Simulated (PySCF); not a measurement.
Here is a job for PySCF on the triplet state of diboron tetrachloride, B2Cl4, whose ground state is a closed-shell singlet.
```python
from pyscf import gto, scf, dft

mol = gto.M(
    atom='''
Cl   -1.539468   -1.666781   -0.108212
B    -0.800127   -0.077470   -0.064743
Cl   -1.826157    1.340912   -0.164120
B     0.800127    0.077470    0.064743
Cl    1.826157   -1.340912    0.164120
Cl    1.539468    1.666781    0.108212
''',
    basis='cc-pvdz',
    charge=0,
    spin=2,
    verbose=4,
)

mf = dft.ROKS(mol)
mf.xc = 'pbe0'
mf = mf.density_fit(auxbasis='def2-universal-jkfit')
mf.kernel()
```

Problem. Give the Mulliken (on the basis functions themselves) charges in atom order at the level DF-PBE0/cc-pVDZ.

Solution. Cl1 -0.01, B2 0.03, Cl3 -0.01, B4 0.03, Cl5 -0.01, Cl6 -0.01

Problem. What dipole moment does DF-PBE0/cc-pVDZ give?

Solution. 0.00 D

These values belong to the state on which the SCF converged, which isn't shown to be the lowest.

Problem. Roughly what does it cost on one core?

Solution. about 15 core-seconds (a rough figure).
